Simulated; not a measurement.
Consider the redistribution: `N[SiH2]C=O` + `[F][Zn][CH2]Cl` → `N[SiH](C=O)CCl` + `[F][ZnH]`.

Gas-phase electronic energies from the program, PBE0-D4/def2-TZVP geometries. CCSD(T)/CBS adds triple-zeta CCSD(T) − MP2 to the extrapolated MP2 energy (def2 sets, frozen cores). DFT in def2-TZVPP. B3LYP here is the variant with VWN-RPA as its local correlation; programs differ in this. Scalar relativity is left out up to krypton. One conformer a species, not always the lowest.

Problem. Is it downhill or uphill in electronic energy at CCSD(T)/CBS, and by how much? (An estimate is asked.)

Solution. The calculation gave: Downhill: ΔE = -25.2 kJ/mol.

Problem. What do these levels give: r2SCAN-D4, PBE0-D4, B3LYP-D4, ωB97X-V, ωB97M-V, B2PLYP, PBE, HF/def2-TZVPP, SCS-MP2/def2-TZVPP, CCSD/def2-TZVPP, CCSD(T)/def2-TZVPP, MP2/CBS(def2)? (An estimate is asked.)

Solution. The calculation gave: r2SCAN-D4 -28.9, PBE0-D4 -29.5, B3LYP-D4 -29.1, ωB97X-V -29.4, ωB97M-V -31.9, B2PLYP -23.8, PBE -21.7, HF/def2-TZVPP -25.9, SCS-MP2/def2-TZVPP -25.7, CCSD/def2-TZVPP -27.8, CCSD(T)/def2-TZVPP -28.6, MP2/CBS(def2) -23.6 kJ/mol.

Largest T1 diagnostic among the species: 0.018.

The D4 term adds −8.4 kJ/mol with B3LYP and −4.9 kJ/mol with PBE0; it sums over pairs of atoms, weighted by their polarisabilities, and B3LYP, whose exchange is more repulsive, gets the larger term.

Wall-clock times of runs on species here (3 to 12 atoms): PBE0-D4/def2-TZVPP single point (4 runs), 0.81 to 2.8 s each on 2 to 4 threads, plus one NVIDIA H100 GPU for one of the runs; PBE0-D4/def2-TZVP vibrational analysis (3 runs), 9.5 s to 1.9 min each on 2 to 4 threads. They ran on AMD EPYC 7R13 or Arm Neoverse V1. The hosts and some GPUs were shared, and the program was a development build.
